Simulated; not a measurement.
Results of a calculation; reference values are marked as such.
All-electron atom: Pu34+ in [Kr] 4d10 4f14.

Level of theory: scalar-relativistic Kohn-Sham, HCTH/407, spin-polarised, spherical densities, finite nucleus; Fermi nuclear charge, rms radius 5.8948 fm (a radial shooting solver on a logarithmic mesh with Libxc functionals).

Energy parts (eV):
part                       energy
total                  -789343.18
kinetic                 937402.30
electron-nucleus      -1939671.54
Hartree                 225536.00
exchange-correlation    -12609.94

Orbitals (lengths in bohr, moments of r in powers of bohr; r(90%) holds 90 % of the orbital's charge):
| orbital | occ. | eigenvalue (eV) | <r> | <r^2> | <1/r> | r(90%) |
|---|---|---|---|---|---|---|
| 1s | 2 | -123233.0 | 0.01323 | 0.0002465 | 127.4 | 0.0246 |
| 2s | 2 | -24114.99 | 0.05548 | 0.003667 | 30.07 | 0.0868 |
| 2p | 6 | -20094.28 | 0.05196 | 0.003312 | 24.84 | 0.0850 |
| 3s | 2 | -6902.246 | 0.1429 | 0.02341 | 11.09 | 0.210 |
| 3p | 6 | -5789.556 | 0.1475 | 0.02526 | 9.624 | 0.221 |
| 3d | 10 | -4856.634 | 0.1341 | 0.02101 | 8.913 | 0.207 |
| 4s | 2 | -2515.730 | 0.3061 | 0.1056 | 4.898 | 0.437 |
| 4p | 6 | -2146.747 | 0.3286 | 0.1223 | 4.310 | 0.473 |
| 4d | 10 | -1787.886 | 0.3369 | 0.1300 | 3.924 | 0.495 |
| 4f | 14 | -1414.982 | 0.3239 | 0.1209 | 3.619 | 0.493 |
| 5s | 0 | -1237.803 | 0.5791 | 0.3737 | 2.487 | 0.807 |
| 5p | 0 | -1097.860 | 0.6255 | 0.4371 | 2.238 | 0.874 |

The highest occupied level is 4f at -1415.0 eV. The electron density at the nucleus is 8.003e+06 e/bohr^3 (large components only). For comparison, the ionisation energy in NIST's Atomic Spectra Database is 1340 eV (theoretical). In exact Kohn-Sham theory the highest level is minus the ionisation energy; the functional's error, spin-orbit coupling or QED terms that a run lacks, the filling of open shells and the uncertainty of a tabulated value can all part the two.

Beside tabulated values, note that scalar-relativistic runs lack spin-orbit coupling.

Cost: the calculation behind this took 0.32 s of wall time on one thread (processor not recorded).
